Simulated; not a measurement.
A set of 12 reactions (redistribution), with CCSD(T)/CBS values in kJ/mol:

| reaction | ΔE |
| --- | --- |
| `C#[C][Hf]([Cl])([Cl])[Cl]` + `CC[N](C)[GaH][Cl]` → `CC[N](C)[Hf]([Cl])([Cl])[Cl]` + `C#[C][GaH][Cl]` | -40.8 |
| `F[SiH2][InH2]` + `C=CS[SiH3]` → `[SiH3][InH2]` + `C=C(F)S[SiH3]` | 192.0 |
| `O[Si@H](Cl)C[Si@H](O)Cl` + `O[SiH](F)F` → `O[Si@H](Cl)[Si@@H](O)F` + `O[SiH](Cl)CF` | 331.0 |
| `C=CCB(F)F` + `CC[O][GeH]([F])[F]` → `CCOB(F)F` + `C=C[CH2][GeH]([F])[F]` | -85.8 |
| `[Br][Sn][Br]` + `[CH3][ZnH]` → `[CH3][Sn][Br]` + `[ZnH][Br]` | -4.3 |
| `B[SiH](O)C=O` + `C=C[SiH](F)OC` → `CO[SiH](O)C=O` + `B[SiH](F)C=C` | 6.0 |
| `F[SiH2][GaH2]` + `N[SiH](F)[O][SbH2]` → `[GaH2][O][SbH2]` + `N[SiH](F)[SiH2]F` | 77.5 |
| `BCBCl` + `[GaH2][SeH]` → `ClB[SeH]` + `B[CH2][GaH2]` | 38.3 |
| `N[SiH](F)C[SiH3]` + `N[SiH](F)CO` → `O[SiH](F)C[SiH3]` + `NC[SiH](N)F` | -63.4 |
| `B[SiH](F)[SiH2]N` + `BC([SiH3])Br` → `BC(B)[SiH3]` + `N[SiH2][SiH](F)Br` | -225.0 |
| `C#[C][Hf]([Cl])([Cl])[Cl]` + `F[SiH2]S[SiH3]` → `[F][Hf]([Cl])([Cl])[Cl]` + `C#C[SiH2]S[SiH3]` | -45.1 |
| `[CH2]1C[SiH2][AlH]1` + `C=[C](O)[AlH2]` → `O[SiH]1C[CH2][AlH]1` + `C=[CH][AlH2]` | -144.9 |

Calculated with an electronic-structure code (gas phase, PBE0-D4/def2-TZVP geometries, no zero-point term in ΔE). CCSD(T)/CBS is the MP2 limit (def2-TZVPP, def2-QZVPP) plus CCSD(T) − MP2 in def2-TZVPP, frozen cores. This one scheme is used for every species. DFT in def2-TZVPP. B3LYP here is the variant with VWN-RPA as its local correlation; programs differ in this. Elements past krypton have def2 core potentials. For Br, Ga, Ge, Hf, In, Sb, Se, Sn outer-core shells are correlated without core-valence functions, which leaves a few kJ/mol of doubt a bond. Scalar relativity is left out up to krypton. Each species was taken in one conformer, which may not be the lowest.

**Question.** Give the mean, mean absolute and largest difference (level minus CCSD(T)/CBS, kJ/mol) for: PBE-D4, r2SCAN-D4, PBE0-D4, B3LYP-D4, ωB97X-V, PBE, PBE0, HF/def2-TZVPP, MP2/def2-TZVPP, SCS-MP2/def2-TZVPP, CCSD(T)/def2-TZVPP, HF/def2-QZVPP, SCS-MP2/def2-QZVPP, MP2/CBS(def2). (Best estimate.)

**Answer.** The calculation gave: 
| level | mean | mean absolute | largest |
| --- | --- | --- | --- |
| PBE-D4 | -1.9 | 13.2 | -39.9 |
| r2SCAN-D4 | 0.0 | 6.2 | -15.9 |
| PBE0-D4 | -1.8 | 7.5 | -22.5 |
| B3LYP-D4 | 0.2 | 7.0 | -20.7 |
| ωB97X-V | -2.0 | 6.9 | -18.4 |
| PBE | -1.7 | 13.5 | -44.2 |
| PBE0 | -1.6 | 7.5 | -26.3 |
| HF/def2-TZVPP | 1.3 | 8.8 | 25.4 |
| MP2/def2-TZVPP | 0.1 | 5.1 | 18.3 |
| SCS-MP2/def2-TZVPP | 0.1 | 2.9 | 5.5 |
| CCSD(T)/def2-TZVPP | -0.1 | 2.5 | -6.8 |
| HF/def2-QZVPP | 1.8 | 9.0 | 25.8 |
| SCS-MP2/def2-QZVPP | 0.4 | 3.2 | 6.9 |
| MP2/CBS(def2) | 0.2 | 5.8 | 18.9 |

The largest T1 diagnostic in the set is 0.016, for `[GaH2][O][SbH2]` (customary mark 0.02).

CCSD(T)/CBS is a level of theory with its own doubt, and the functionals carry their triple-zeta basis error, so these figures describe this set and don't rank the functionals.

Wall times of runs on species here (3 to 16 atoms): PBE-D4/def2-TZVPP single point (47 runs), 0.9 to 17 s each on 2 to 4 threads, plus one NVIDIA H100 GPU for 6 of the runs; r2SCAN-D4/def2-TZVPP single point (47 runs), 1.9 to 19 s each on 2 to 4 threads, plus one NVIDIA H100 GPU for 6 of the runs; wB97X-V/def2-TZVPP single point (47 runs), 2.5 to 19 s each on 2 to 4 threads, plus one NVIDIA H100 GPU for 6 of the runs; CCSD(T)/def2-QZVPP single point, 13 s on one NVIDIA H100 GPU, with 2 threads; PBE0-D4/def2-TZVP relaxation (47 runs), 3.7 s to 2 min each on 2 to 4 threads, plus one NVIDIA H100 GPU for 6 of the runs; PBE0-D4/def2-TZVP vibrational analysis (31 runs), 14 s to 8.5 min each on 2 to 4 threads, plus one NVIDIA H100 GPU for 3 of the runs. They ran on various AMD EPYC, Arm Neoverse and Intel Xeon processors (where recorded). Some hosts and some GPUs were shared, and the program was a development build.
